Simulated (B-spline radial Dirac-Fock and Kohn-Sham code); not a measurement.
# Th²⁵⁺: scattering cross sections and density moments

System: Th²⁵⁺ in the configuration [Kr] 4d10 4f14 5s2 5p3.

Input file task.json (cfg lists n, l and occupation; rrms is the nuclear radius in fm):

```json
{"items": [{
  "Z": 90,
  "q": 25,
  "cfg": [[1, 0, 2], [2, 0, 2], [2, 1, 6], [3, 0, 2], [3, 1, 6], [3, 2, 10], [4, 0, 2], [4, 1, 6], [4, 2, 10], [4, 3, 14], [5, 0, 2], [5, 1, 3]],
  "A": 232,
  "rrms": 5.7848,
  "do": ["scatter"],
  "s": [0.0, 0.05, 0.1, 0.15, 0.2, 0.25, 0.3, 0.35, 0.4, 0.45, 0.5, 0.6, 0.7, 0.8, 0.9, 1.0, 1.1, 1.2, 1.4, 1.6, 1.8, 2.0, 2.5, 3.0, 3.5, 4.0, 5.0, 6.0],
  "pz": [0, 0.1, 0.15, 0.21, 0.31, 0.45, 0.66, 0.95, 1.4, 2.0, 2.9, 4.3, 6.3, 9.1, 13.0, 19.0, 28.0, 41.0, 60.0, 87.0, 130.0],
  "hv_scatter": [2000, 5000, 8047.8, 10000, 17479.3, 50000, 200000, 1000000]
}]}
```

Run with: `python xray_run.py task.json out`

These are calculated numbers from a radial atomic solver; the model is relativistic Hartree-Fock (Dirac-Fock) wave functions, averaged over the configuration.

```
Sum of ⟨r⟩                          : 17.99 bohr
Sum of ⟨r²⟩                         : 7.828 bohr²
Sum of ⟨1/r⟩                        : 732.34 per bohr
Langevin diamagnetic susceptibility : -6.20 × 10⁻⁶ cm³/mol
Lamb shielding (α²/3)Σ⟨1/r⟩         : 13000 ppm
```

Coherent scattering is the Thomson cross section weighted by f₀², without anomalous dispersion; incoherent scattering is Klein-Nishina weighted by S. The Lamb formula is the non-relativistic shielding expression. Electron correlation is left out. A dash stands where the photon energy is too low for the impulse approximation behind that column.

```tsv
hν (keV)	coherent (b)	incoherent (b)	incoherent per electron (b)
2	2747	–	–
5	2458	2.234	0.0344
8.0478	2055	4.603	0.0708
10	1801	6.102	0.0939
17.4793	1084	11.01	0.169
50	273.2	21.67	0.333
200	27.08	23.51	0.362
1000	1.330	13.51	0.208
```

Incoherent scattering overtakes coherent scattering between 200 and 1000 keV.
